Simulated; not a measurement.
Reaction (ligand exchange at the Si–O bond): `BC(=C)O[SiH2]F` + `[OH][GeH3]` → `F[SiH2][O][GeH3]` + `BC(=C)O`

Computed with an electronic-structure code on PBE0-D4/def2-TZVP structures; ΔE is electronic, products minus reactants. CCSD(T)/CBS adds triple-zeta CCSD(T) − MP2 to the extrapolated MP2 energy (def2 sets, frozen cores). For Ge outer-core shells are correlated without core-valence functions, which leaves a few kJ/mol of doubt a bond. Scalar relativity is left out up to krypton. One conformer a species, not always the lowest.

| species | CCSD(T)/CBS(def2) energy (Eh) |
| --- | --- |
| `BC(=C)O[SiH2]F` | -568.61449 |
| `[OH][GeH3]` | -2153.69723 |
| `F[SiH2][O][GeH3]` | -2543.28863 |
| `BC(=C)O` | -179.03550 |

Problem. Work out ΔE.

Solution. ΔE = (-2543.28863) + (-179.03550) − (-568.61449) − (-2153.69723) = -0.01241 Eh = -32.6 kJ/mol.

Largest T1 diagnostic among the species: 0.013.

In def2-TZVPP, CCSD(T) changes the Hartree–Fock value by +5.2 kJ/mol (the triples alone add +0.7 kJ/mol) and MP2 changes it by +6.0 kJ/mol.

Wall-clock times of runs on species here (6 to 12 atoms): PBE0-D4/def2-TZVPP single point (4 runs), 0.4 to 15 s each; CCSD(T)/def2-TZVPP single point (4 runs), 2.5 s to 3.8 min each. They ran on 2 to 4 threads of various Arm Neoverse and Intel Xeon processors. The hosts were shared with other jobs. The program was a development build.
